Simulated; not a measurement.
`[CH3][Al]([NH2])[Cl]` + `O=C/C=C\O` → `[CH3][Al-]1([Cl])[O]C=CC=[O+]1` + NH₃  (ligand exchange at the Al–N bond)

Gas-phase electronic energies from the program, PBE0-D4/def2-TZVP geometries. CBS: MP2 limit from def2 TZ/QZ plus the TZ coupled-cluster correction, frozen cores. This one scheme is used for every species. Functionals use def2-TZVPP. B3LYP here is the variant with VWN-RPA as its local correlation; programs differ in this. HSE06 is defined as in plane-wave codes. One conformer a species, not always the lowest.

Is it downhill or uphill in electronic energy at CCSD(T)/CBS, and by how much? (Best estimate.)

Computed: Downhill: ΔE = -169.1 kJ/mol.

What do these levels give: B97M-V, r2SCAN0-D4, HSE06-D4, PBE-QIDH, PBE, BLYP, PBE0, B3LYP, HF/def2-SVP, CCSD(T)/def2-SVP, MP2/CBS(def2), CCSD/CBS(def2)? (Estimate.)

The calculation gave: B97M-V -175.2, r2SCAN0-D4 -176.2, HSE06-D4 -165.1, PBE-QIDH -169.3, PBE -143.9, BLYP -144.4, PBE0 -158.0, B3LYP -157.2, HF/def2-SVP -195.3, CCSD(T)/def2-SVP -171.7, MP2/CBS(def2) -167.0, CCSD/CBS(def2) -172.0 kJ/mol.

Largest T1 diagnostic among the species: 0.018.

From PBE to PBE0 (25 % exact exchange), in def2-TZVPP and without D4, ΔE moves by −14.2 kJ/mol. Leaving LDA and LC-ωPBE aside and taking each functional with its dispersion term where it has one, the values, not all of them listed here, spread over 33.6 kJ/mol, from BHLYP-D4 to PBE-D4. LDA lies −3.2 kJ/mol from PBE without D4.

Wall-clock times of runs on species here (4 to 14 atoms): PBE-D4/def2-TZVPP single point (4 runs), 1.1 to 6 s each on 2 threads, plus one NVIDIA H100 GPU for one of the runs; PBE0-D4/def2-TZVP vibrational analysis (4 runs), 7.5 s to 2.3 min each on 2 threads, plus one NVIDIA H100 GPU for one of the runs. The processor was AMD EPYC 7R13 (where recorded). Some hosts and some GPUs were shared, so the times are rough. The program was a development build.
